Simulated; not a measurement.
Reaction (hydrogenolysis of a Ga–As bond): `C[As]([SiH3])[Ga]([NH2])[Br]` + H₂ → `[NH2][GaH][Br]` + `C[AsH][SiH3]`

Gas-phase electronic energies from the program, PBE0-D4/def2-TZVP geometries. CCSD(T)/CBS adds triple-zeta CCSD(T) − MP2 to the extrapolated MP2 energy (def2 sets, frozen cores). This one scheme is used for every species. DFT in def2-TZVPP. HSE06 is defined as in plane-wave codes. For As, Br, Ga outer-core shells are correlated without core-valence functions, which leaves a few kJ/mol of doubt a bond. Scalar relativity is left out up to krypton. One conformer a species, not always the lowest.

`C[As]([SiH3])[Ga]([NH2])[Br]`:

Z-matrix (Å, degrees):
```
C
As 1 1.985
H 1 1.088 2 113.0
H 1 1.089 2 108.1 3 -120.8
H 1 1.090 2 107.7 3 121.5
Si 2 2.359 1 97.6 3 -45.8
Ga 2 2.392 1 97.7 3 46.0
H 6 1.489 2 113.4 1 48.3
H 6 1.488 2 108.6 1 -71.9
H 6 1.487 2 108.5 1 169.6
N 7 1.806 2 126.4 1 -166.1
Br 7 2.308 2 119.8 1 15.1
H 11 1.005 7 124.1 2 1.0
H 11 1.006 7 123.0 2 -179.7
```

H₂:

Z-matrix (Å, degrees):
```
H
H 1 0.746
```

`[NH2][GaH][Br]`:

```xyz
6

N     0.476   -0.445   -0.797
Ga   -0.214    0.532    0.549
Br   -1.825   -0.564    1.759
H     1.190   -0.117   -1.424
H     0.180   -1.385   -0.999
H     0.194    1.979    0.912
```

`C[AsH][SiH3]`:

Cartesian coordinates in Å:
```
C 0.942 -0.080 -1.328
As -0.932 -0.478 -0.824
Si -0.810 0.444 1.345
H 1.174 -0.624 -2.243
H 1.652 -0.355 -0.549
H 1.020 0.988 -1.530
H -0.666 -1.885 -0.298
H -0.770 1.927 1.223
H 0.407 0.002 2.081
H -2.017 0.062 2.124
```

```
                       species  HSE06 energy (Eh)
`C[As]([SiH3])[Ga]([NH2])[Br]`        -7121.15329
                            H₂           -1.16797
              `[NH2][GaH][Br]`        -4555.05410
                `C[AsH][SiH3]`        -2567.25048
```

Problem. Work out ΔE.

Solution. ΔE = (-4555.05410) + (-2567.25048) − (-7121.15329) − (-1.16797) = 0.01668 Eh = +43.8 kJ/mol. CCSD(T)/CBS gives +58.1 kJ/mol.

Problem. What do rigid-rotor, harmonic-oscillator terms from PBE0-D4/def2-TZVP frequencies (298.15 K, 1 bar) make of the CCSD(T)/CBS value? (Best estimate.)

Solution. The calculation gave: ΔZPE = +9.9 kJ/mol, ΔH = +59.5 kJ/mol, ΔS = 28 J/(mol·K), ΔG = +51.0 kJ/mol. Modes under 50 cm⁻¹ make the entropy rough.

Largest T1 diagnostic among the species: 0.011.

Leaving LDA and LC-ωPBE aside and taking each functional with its dispersion term where it has one, the values spread over 29.0 kJ/mol, from B97M-V to revPBE-D4. At CCSD(T), def2-SVP lies −18.0 kJ/mol from the extrapolated value and def2-TZVPP −3.6 kJ/mol. The D4 term adds +22.6 kJ/mol with B3LYP and +13.1 kJ/mol with PBE0; it sums over pairs of atoms, weighted by their polarisabilities, and B3LYP, whose exchange is more repulsive, gets the larger term.

B3LYP here is the variant with VWN-RPA as its local correlation; programs differ in this.

Wall-clock times of runs on species here (2 to 14 atoms): revPBE-D4/def2-TZVPP single point (4 runs), 0.1 to 2.2 s each on 2 to 4 threads, plus one NVIDIA H100 GPU for one of the runs; LC-wPBE/def2-TZVPP single point (3 runs), 1.7 to 3.3 s each on 2 to 4 threads, plus one NVIDIA H100 GPU for one of the runs; B97M-V/def2-TZVPP single point (4 runs), 0.15 to 9.5 s each on 2 to 4 threads, plus one NVIDIA H100 GPU for one of the runs; PBE0-D4/def2-TZVP vibrational analysis (4 runs), 0.15 s to 2.4 min each on 2 to 4 threads, plus one NVIDIA H100 GPU for one of the runs. They ran on AMD EPYC 7R13 or Arm Neoverse V2 (where recorded). Some hosts and some GPUs were shared, so the times are rough. The program was a development build.
